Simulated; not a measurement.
Valence configurations of Db I (all share [Rn]). All-electron calculation, Dirac Kohn-Sham, PBE, spin-unpolarised, spherical densities, point nucleus; open shells fill j = l - 1/2 first. Program: a radial shooting solver on a logarithmic mesh with Libxc functionals. Energies are relative to 5f14 6d3 7s2; eigenvalues in eV.

| valence | E (eV) | e(5f5/2) | e(5f7/2) | e(6d3/2) | e(6d5/2) | e(7p1/2) |
|---|---|---|---|---|---|---|
| 5f14 6d3 7s2 | 0.000 | -24.003 | -20.679 | -3.186 | - | - |
| 5f13 6d3 7s2 7p1 | 22.016 | -31.771 | -28.323 | -5.934 | - | -2.891 |
| 5f14 6d3 7s1 7p1 | 4.247 | -25.204 | -21.879 | -4.136 | - | -2.567 |
| 5f14 6d3 7s1.5 7p0.5 | 2.101 | -24.616 | -21.291 | -3.674 | - | -2.290 |
| 5f14 6d2 7s2 7p1 | 1.635 | -26.595 | -23.265 | -4.883 | - | -2.789 |
| 5f12 6d5 7s2 | 44.496 | -34.478 | -30.914 | -5.159 | -3.658 | - |
| 5f14 6d1 7s2 7p2 | 4.219 | -29.366 | -26.030 | -6.650 | - | -3.565 |
| 5f13 6d4 7s2 | 19.488 | -29.001 | -25.558 | -4.064 | - | - |
| 5f11 6d5 7s2 7p1 | 76.792 | -42.636 | -38.950 | -8.164 | -6.316 | -3.068 |
| 5f12 6d3 7s2 7p2 | 51.006 | -39.976 | -36.404 | -8.953 | - | -3.798 |

NIST lists [Rn] 5f14 6d3 7s2 as the ground configuration; this level of theory agrees among the configurations tried. The energies are those of spherical spin-averaged densities, not of single terms.

Time and hardware: 10 timed runs behind this took 0.32 to 0.34 s of wall time each (median 0.33 s), on one thread (processor not recorded).
